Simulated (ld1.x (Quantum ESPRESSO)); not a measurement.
Pseudopotential generation for Pr (Z = 59): PAW, PBEsol, scalar-relativistic.

praseodymium (Pr), PAW, made with ld1.x (Quantum ESPRESSO) 7.5 (PBEsol, scalar-relativistic). Core [Kr] 4d10, reference 4f3 5s2 5p6 5d0 6s1 6p0 (charge +1). Waves: 5s (bound): rcut 1.90, rcutus 2.35 bohr; 6s (bound): rcut 1.90, rcutus 2.35 bohr; 5p (bound): rcut 2.25, rcutus 2.60 bohr; 6p (bound, empty): rcut 2.25, rcutus 2.60 bohr; 5d (bound, empty): rcut 2.80, rcutus 3.10 bohr; 5d channel at 2.1 Ry: rcut 2.80, rcutus 3.10 bohr; 4f (bound): rcut 1.65, rcutus 1.95 bohr; 4f channel at 1.05 Ry: rcut 1.65, rcutus 1.95 bohr. Local part: all-electron potential smoothed inside 2.55 bohr (lloc = -1). Core correction: Bessel-smoothed model core inside 1.40 bohr. Augmentation charge: PSQ, inside the norm-conserving radii.

All-electron outer shells of the reference configuration (PBEsol, scalar-relativistic, ld1.x):

```csv
shell,level (eV),outermost node (bohr),outermost maximum (bohr)
4p,-220.75,0.32,0.60
4d,-116.19,0.30,0.64
5s,-44.93,0.74,1.35
5p,-27.34,0.79,1.53
6s,-8.08,1.80,3.61
5d,-7.36,0.91,2.19
4f,-7.08,–,0.69
6p,-5.17,2.14,4.53
```

Question: Is the overlap operator S = 1 + Σ q|β⟩⟨β| positive definite (Bessel basis up to 400 Ry)?

Answer: No: its lowest eigenvalue is -0.375, in the p channel, so the generalised eigenproblem breaks down once the basis is large enough.

Test run stopped at test 1 of 7 (negative rho).

The ghost test of this file was not conclusive. Its overlap operator is not positive definite in a basis up to 400 Ry (lowest eigenvalue s -0.13, p -0.38), so the file is unfit for use: the generalised eigenproblem breaks down once the basis is large enough, and its test numbers describe a broken file.

Cost: the run behind this needed 1.5 s on one thread (processor not recorded).
